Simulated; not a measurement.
A single point on C8H8O3 (`COc1cccc(C(=O)O)c1`).

```yaml
crystal:
  periodic: [false, false, false]
  atoms:
    - {symbol: C, position_ang: [0.657361, -1.856299, -2.229730]}
    - {symbol: O, position_ang: [-0.471486, -1.022205, -2.126268]}
    - {symbol: C, position_ang: [-0.584060, -0.249312, -1.024462]}
    - {symbol: C, position_ang: [-1.716069, 0.563004, -0.960173]}
    - {symbol: C, position_ang: [-1.918551, 1.388945, 0.128355]}
    - {symbol: C, position_ang: [-1.001945, 1.421459, 1.168451]}
    - {symbol: C, position_ang: [0.122892, 0.613031, 1.102835]}
    - {symbol: C, position_ang: [1.082971, 0.669649, 2.228120]}
    - {symbol: O, position_ang: [0.963510, 1.368297, 3.200786]}
    - {symbol: O, position_ang: [2.137029, -0.153285, 2.067770]}
    - {symbol: C, position_ang: [0.340357, -0.225705, 0.010325]}
    - {symbol: H, position_ang: [0.695111, -2.583281, -1.411351]}
    - {symbol: H, position_ang: [1.585841, -1.275314, -2.237082]}
    - {symbol: H, position_ang: [0.557976, -2.385719, -3.175536]}
    - {symbol: H, position_ang: [-2.423531, 0.527181, -1.780076]}
    - {symbol: H, position_ang: [-2.802310, 2.014972, 0.165662]}
    - {symbol: H, position_ang: [-1.140334, 2.060734, 2.030522]}
    - {symbol: H, position_ang: [2.688931, -0.033231, 2.852279]}
    - {symbol: H, position_ang: [1.226286, -0.842900, -0.010428]}
basis:
  gaussian: {orbitals: def2-QZVPP}
correlation: {method: mp2}
```

```sh
$ dft run in.yaml --threads 4 --pin off --events-out ev --progress --plain --max-ram 46080MiB --backend cuda --devices 0, --max-vram 37GiB
```

Shortened log:

```
Functional definition: HF
5318 factors; integrals over basis functions are off by at most 9.5e-4 eV
mean field evaluation 1: about -14480.3436 eV, gradient 5.8e1 eV
mean field evaluation 2: about -14480.7109 eV, gradient 5.8e1 eV
mean field evaluation 4: about -14488.2281 eV, gradient 7.6e0 eV
mean field evaluation 8: about -14488.3838 eV, gradient 5.8e-1 eV
mean field evaluation 16: about -14488.3860 eV, gradient 1.3e-6 eV
mean field -14488.38599768 eV, -532.4383648340 hartree, gradient 1.3e-6 eV, S^2 0.000000; 0 other end points of the search recorded, 0 dependent functions left out; unrestricted orbitals would lower it
11 core orbitals not correlated: weight in the atoms' cores, before any rotation towards them, 1.000 or more for the frozen orbitals, at most 0.000 for the correlated occupied ones
reference -14488.38599768 eV, -532.4383648340 hartree; 29, 29 occupied and 827, 827 virtual orbitals, 5318 factors
second order -57.04832918 eV of doubles, -0.00000000 eV of singles
Total energy: -14545.43432686 eV, -534.5348522625 hartree
```

It took 6 s on 4 threads of an AMD EPYC 7R13 on a shared host and a share of an NVIDIA H100 80 GB, with 1.6 GiB of host memory at the peak.
